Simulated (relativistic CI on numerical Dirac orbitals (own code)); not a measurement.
## No³⁺: 4f photoemission

Computed with this model: Dirac-Coulomb-Breit CI, separate exchange-only KLI orbitals for each configuration, model QED (radiative potential, 1s self-energy scaled to tabulated hydrogen-like ionisation energies), valence Slater integrals scaled by 0.8, multiplet model of photoemission in the sudden approximation; configurations [Rn] 5f13 → [Xe] 4f13 5d10 5f13 6s2 6p6; 300 K; Lorentzian 0.7 eV and Gaussian 0.6 eV FWHM. Energies are those of the free ion, without screening or charge transfer. The energies are binding energies and can lie tens of eV above those of solids. S is read from ⟨S²⟩ = S(S + 1).

Field parameters in Wybourne normalisation; cubic f-shell fields have B⁴₄ = √(5/14) B⁴₀ and B⁶₄ = −√(7/2) B⁶₀. The field is a parameter set, without covalency.

free ion: ground-state S = 0.50, centroid 672.39 eV. Peaks (eV, height): 662.6 (95), 664.7 (80), 668.0 (7), 683.6 (100), 684.7 (85).

D4h, B20 = 20, B40 = 3420, B44 = 600, B60 = -1370, B64 = -1860 cm⁻¹: ground-state S = 0.50, centroid 672.39 eV. Peaks (eV, height): 662.6 (92), 664.8 (75), 668.1 (7), 683.7 (100), 684.7 (77).

Oh, B40 = -5380, B60 = -860 cm⁻¹: ground-state S = 0.50, centroid 672.39 eV. Peaks (eV, height): 662.7 (89), 664.8 (69), 683.7 (100), 684.7 (68).

Strongest unbroadened transitions for D4h, B20 = 20, B40 = 3420, B44 = 600, B60 = -1370, B64 = -1860 cm⁻¹:

```
Energy (eV)  Relative strength
     661.95               79.4
     661.96               48.3
     662.00               33.9
     662.42               60.8
     662.82               60.1
     662.83               61.3
     662.88               28.7
     663.24               40.2
     664.65               64.3
     664.68               62.3
     664.97               26.5
     665.00               47.5
     683.47              100.0
     683.66               54.2
     683.88               42.8
     684.69               36.6
     684.81               61.0
     684.83               37.1
```
